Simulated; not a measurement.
Reactions of BrH$_{3}$O$_{2}$Sn (`[OH][SnH]([OH])[Br]`).

Calculated with an electronic-structure code (gas phase, PBE0-D4/def2-TZVP geometries, no zero-point term in ΔE). CCSD(T)/CBS adds triple-zeta CCSD(T) − MP2 to the extrapolated MP2 energy (def2 sets, frozen cores). This one scheme is used for every species, atoms too. Double bonds are as drawn, so ΔE can hold a change between cis and trans. Functionals use def2-TZVPP. No spin–orbit coupling; open shells (•) take unrestricted orbitals. Spin–orbit coupling would lower the free atoms: clearly for Br. def2 core potentials past Kr. Bonds to Br, Mg, Sn, V are less sure, by a few kJ/mol each and by 10 to 20 or more in all where they break to atoms, as the def2 sets lack core-valence functions. Scalar relativity is left out up to krypton. Each species was taken in one conformer, which may not be the lowest.

```tsv
reaction	ωB97X-V (kJ/mol)	HF/CBS(def2) (kJ/mol)	PBE-D4 (kJ/mol)
`[OH][SnH]([OH])[Br]` + `C[CH2][Mg][Cl]` → `[OH][SnH]([OH])[Cl]` + `C[CH2][Mg][Br]`	3	0	6
`[OH][SnH]([OH])[Br]` + `[O]=[V]([Cl])([Cl])[Cl]` → `[OH][SnH]([Cl])[Br]` + `[O]=[V]([OH])([Cl])[Cl]`	-61	-68	-53
`[OH][SnH]([OH])[Br]` + CH₄ → `[CH3][SnH]([OH])[Br]` + H₂O	41	46	39
`[OH][SnH]([OH])[Br]` + `C/C(Cl)=C/F` → `[CH3][SnH]([OH])[OH]` + `F/C=C(/Cl)Br`	167	196	158
`[OH][SnH]([OH])[Br]` + `CO[SiH2]S[SiH2]F` → `C[O][SnH]([OH])[Br]` + `O[SiH2]S[SiH2]F`	3	0	0
`[OH][SnH]([OH])[Br]` + `CCCCO` → `[OH][SnH2][Br]` + `CC(O)CCO`	83	92	83
`[OH][SnH]([OH])[Br]` + BH₃ → `[BH2][SnH]([OH])[OH]` + HBr	119	138	112
`[OH][SnH]([OH])[Br]` + CH₄ → `[CH3][SnH]([OH])[OH]` + HBr	125	141	124
`[OH][SnH]([OH])[Br]` → Br• + `[OH][SnH][OH]`•	353	260	339
`[OH][SnH]([OH])[Br]` + CH₃OH → `C[O][SnH]([OH])[OH]` + HBr	81	95	85
```

Question: Give the CCSD(T)/CBS values in the same order. (Estimate.)

Answer: The calculation gave: 5, -52, 34, 165, -1, 94, 120, 123, 369, 82 kJ/mol.

Largest T1 diagnostic: 0.032, for `[O]=[V]([Cl])([Cl])[Cl]`, so its coupled-cluster energy is less sure.

Wall times of runs on species here (2 to 16 atoms): PBE-D4/def2-TZVPP single point (25 runs), 0.25 to 8 s each on 2 to 4 threads, plus one NVIDIA H100 GPU for 2 of the runs; PBE0-D4/def2-TZVP vibrational analysis (20 runs), 0.8 s to 3.7 min each on 2 to 4 threads, plus one NVIDIA H100 GPU for one of the runs. They ran on various AMD EPYC, Arm Neoverse and Intel Xeon processors (where recorded). Some hosts and some GPUs were shared, and the program was a development build.
